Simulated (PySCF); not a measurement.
Q: What does the PBE0-D3(BJ)/def2-SVP structure of `F[SiH2]SC[SiH3]` look like in three dimensions?

A: 
```xyz
12
CH7FSSi2 angstrom
F      2.609   -1.397    1.089
Si     2.314   -0.290   -0.067
S      1.029    1.224    0.671
C     -0.485    0.234    1.006
Si    -1.615    0.150   -0.510
H      3.579    0.397   -0.433
H      1.711   -1.048   -1.194
H     -1.000    0.750    1.831
H     -0.212   -0.762    1.388
H     -1.990    1.536   -0.915
H     -0.902   -0.520   -1.637
H     -2.851   -0.626   -0.181
```

Orientation and origin are arbitrary. Atoms count from 1 in this order. Si2 (fluorine-bound silicon) is distorted tetrahedral (angles from 105.4° to 113.2°). Si5 (SiH3 silicon) is tetrahedral (angles from 109.1° to 109.9°).

Bonds between heavy atoms (Å): F1–Si2 1.627, Si2–S3 2.119, S3–C4 1.840, C4–Si5 1.892.

Method: PBE0-D3(BJ)/def2-SVP geometry optimisation, gas phase in PySCF.

Point group: C1 (no symmetry element, even within 0.4 Å). Stationary, but not proved a minimum. The numbers are those of one conformer (F1–Si2–S3–C4 -64°, Si2–S3–C4–Si5 -89°).

Timing: the PBE0-D3(BJ)/def2-SVP geometry optimisation behind this (12 atoms in its input) took 41 s (wall time) on one thread of Arm Neoverse V1, with a peak memory of 0.49 GiB. The host was shared with other jobs.
